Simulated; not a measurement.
`SCBCl` + H₂ → `BCS` + HCl at 600 K and 1 bar (hydrogenolysis of a B–Cl bond).

Computed with an electronic-structure code on PBE0-D4/def2-TZVP structures; ΔE is electronic, products minus reactants. CBS: MP2 limit from def2 TZ/QZ plus the TZ coupled-cluster correction, frozen cores. This one scheme is used for every species. One conformer a species, not always the lowest.

```tsv
species	CCSD(T)/CBS energy (Eh)	H − E (kJ/mol)	S (J/(mol·K))
`SCBCl`	-922.83743	180.8	406.6
H₂	-1.17544	43.9	150.8
`BCS`	-463.59975	191.8	367.6
HCl	-460.38127	35.4	207.2
```

H − E and S are ideal-gas, rigid-rotor, harmonic terms from PBE0-D4/def2-TZVP, for one conformer and one mirror image of each species. For small species the MP2-based limit differs from directly extrapolated CCSD(T) by up to some mEh (0.8 for H₂); such offsets cancel only in part. 1 Eh = 2625.50 kJ/mol, R = 8.31446 J/(mol·K).

Q: By hand: ΔE, ΔH, ΔS and ΔG.

A: ΔE = (-463.59975) + (-460.38127) − (-922.83743) − (-1.17544) = 0.03185 Eh = 83.6 kJ/mol. Δ(H − E) = 191.8 + 35.4 − 180.8 − 43.9 = 2.5, so ΔH = 86.1 kJ/mol. ΔS = 367.6 + 207.2 − 406.6 − 150.8 = 17.4 J/(mol·K). ΔG = 86.1 − 600 × (17.4)/1000 = 75.7 kJ/mol.

Q: By hand: the equilibrium constant, and the temperature at which ΔG would vanish if ΔH and ΔS stayed fixed.

A: log₁₀ K = −ΔG/(RT ln 10) = -6.6. ΔG = 0 at ΔH/ΔS = 4948 K, far beyond where these terms or the molecules hold.

ΔH outweighs TΔS. A doubt of 5 kJ/mol in ΔE shifts log₁₀ K by 0.4 here. Other conformers and mirror images would add mixing entropy, several J/(mol·K) or more a flexible species. Modes under 60 cm⁻¹, often nearly free rotors, make the harmonic entropy too high. These are equilibria of isolated gas molecules and say nothing of rates. Largest T1 diagnostic: 0.011 (customary marks: 0.02 for closed shells, 0.045 for open ones).

Wall-clock times of runs on species here (2 to 8 atoms): PBE0-D4/def2-TZVP vibrational analysis (4 runs), 0.15 s to 2.8 min each; PBE0-D4/def2-TZVP relaxation (4 runs), 0.15 s to 2 min each. They ran on 2 threads of Arm Neoverse V1 or Intel Xeon Platinum 8259CL (where recorded). Some hosts were shared, so the times are rough. The program was a development build.
